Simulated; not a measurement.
Isolated molecules relaxed with PBE0-D4/def2-TZVP; ΔE leaves out vibrations. CBS: MP2 limit from def2 TZ/QZ plus the TZ coupled-cluster correction, frozen cores. This one scheme is used for every species. Functionals use def2-TZVPP. Each species was taken in one conformer, which may not be the lowest.

`CNB(N)O` + H₂ → `CNBO` + NH₃  (hydrogenolysis of a B–N bond)

```json
{"level": "PBE0-D4", "ΔE (kJ/mol)": "47.9"}
{"level": "r2SCAN", "ΔE (kJ/mol)": "50.7"}
{"level": "PBE0", "ΔE (kJ/mol)": "43.3"}
{"level": "MP2/def2-QZVPP", "ΔE (kJ/mol)": "52.2"}
```

Q: What does CCSD(T)/CBS give? (Best estimate.)

A: The calculation gave: +47.9 kJ/mol. The listed levels differ from it by 0.0, 2.8, -4.6, 4.3 kJ/mol.

Largest T1 diagnostic among the species: 0.012.

The D4 term adds +8.4 kJ/mol with B3LYP and +4.5 kJ/mol with PBE0; it sums over pairs of atoms, weighted by their polarisabilities, and B3LYP, whose exchange is more repulsive, gets the larger term. In def2-TZVPP, CCSD(T) changes the Hartree–Fock value by +7.9 kJ/mol (the triples alone add +1.9 kJ/mol) and MP2 changes it by +12.7 kJ/mol.

B3LYP here is the variant with VWN-RPA as its local correlation; programs differ in this.

CCSD(T)/CBS has its own doubt, a few kJ/mol and more with outer-core shells, so smaller differences from it don't rank the levels.

Wall times of runs on species here (2 to 12 atoms): PBE0-D4/def2-TZVPP single point (4 runs), 0.05 to 2.3 s each; MP2/def2-QZVPP single point (2 runs), 7.5 to 20 s each. They ran on 2 to 4 threads of various AMD EPYC and Arm Neoverse processors (where recorded). Some hosts were shared with other jobs. The program was a development build.
